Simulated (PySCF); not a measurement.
A homologous series of growing length: n-germane amino/cyano. All species are isolated molecules in the gas phase. One relaxed conformer stands for each flexible species; it need not be the lowest. Strings in code marks are SMILES. All members: neutral, multiplicity 1. Level: PBE0-D4/def2-TZVP // PBE0-D3(BJ)/def2-SVP (PySCF). Delta-SCF ions had no search for a lower state.  The removal energy is E(N − 1 electrons) − E(N electrons) at the parent's geometry; ε(HOMO) is measured against the vacuum level.

```json
[
 {"species": "`N#[C][GeH2][GeH2][GeH2][GeH2][GeH2][NH2]`", "−ε(HOMO) (eV)": "7.42", "vertical ionisation energy (Delta-SCF) (eV)": "withheld"},
 {"species": "`N#[C][GeH2][GeH2][GeH2][GeH2][NH2]`", "−ε(HOMO) (eV)": "7.52", "vertical ionisation energy (Delta-SCF) (eV)": "9.14"},
 {"species": "`N#[C][GeH2][GeH2][GeH2][NH2]`", "−ε(HOMO) (eV)": "7.64", "vertical ionisation energy (Delta-SCF) (eV)": "9.46"},
 {"species": "`N#[C][GeH2][GeH2][NH2]` (C–Ge–Ge–N torsion 171°, Ge–Ge–N–H torsion -70°)", "−ε(HOMO) (eV)": "7.74", "vertical ionisation energy (Delta-SCF) (eV)": "9.71"},
 {"species": "`N#[C][GeH2][NH2]` (C–Ge–N–H torsion 64°)", "−ε(HOMO) (eV)": "8.05", "vertical ionisation energy (Delta-SCF) (eV)": "10.33"}
]
```

Q: Fit vertical ionisation energy (Delta-SCF) = a + b·x to the 4 complete rows by least squares, with x = −ε(HOMO) in eV. Give a, b and the rms residual, and predict the withheld value.

A: Means of the 4 rows: x̄ = 7.7375, ȳ = 9.66 eV. Σ(x − x̄)² = 0.15448 and Σ(x − x̄)(y − ȳ) = 0.3421, so b = 2.215 and a = ȳ − b·x̄ = -7.479 eV. The rms residual is 0.032 eV. At x = 7.42 the line gives 8.96 eV, outside the range of the fitted rows. The run for `N#[C][GeH2][GeH2][GeH2][GeH2][GeH2][NH2]` gave 8.88 eV, so the line is off by 0.08 eV, more than twice the rms residual.

Codes: PySCF.
